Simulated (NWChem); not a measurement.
Molecule: BNH$_{4}$OCl$_{2}$; SMILES of its parts N.OB(Cl)Cl

```xyz
9

B     -0.3056    -0.0001     0.1592
Cl     0.7363     1.5354     0.0095
Cl     0.7365    -1.5351     0.0082
O     -1.2466    -0.0010     1.1889
H     -0.8281    -0.0114     2.0540
N     -1.2119     0.0013    -1.1812
H     -1.8047    -0.8320    -1.1909
H     -0.6191     0.0006    -2.0124
H     -1.8017     0.8367    -1.1907
```
Atoms are numbered in this order, from 1.

All runs: NWChem. Pople sets run with spherical d functions. The geometry was optimised at PBE0/def2-SVP. Level M06-2X/6-31G*: energy and gradient on several grids; changes count from the extra-fine grid, which is no exact limit either.

| grid | size of the energy change (μHa) | largest change of a gradient component (μHa/bohr) | time, medium = 1 (rough) |
|---|---|---|---|
| xcoarse | 8000 | 3000 | about 1 |
| coarse | 200 | 500 | about 1 |
| medium | < 10 | 60 | about 1 |
| fine | < 10 | 60 | about 1 |
| xfine | < 10 | < 30 | 2 |
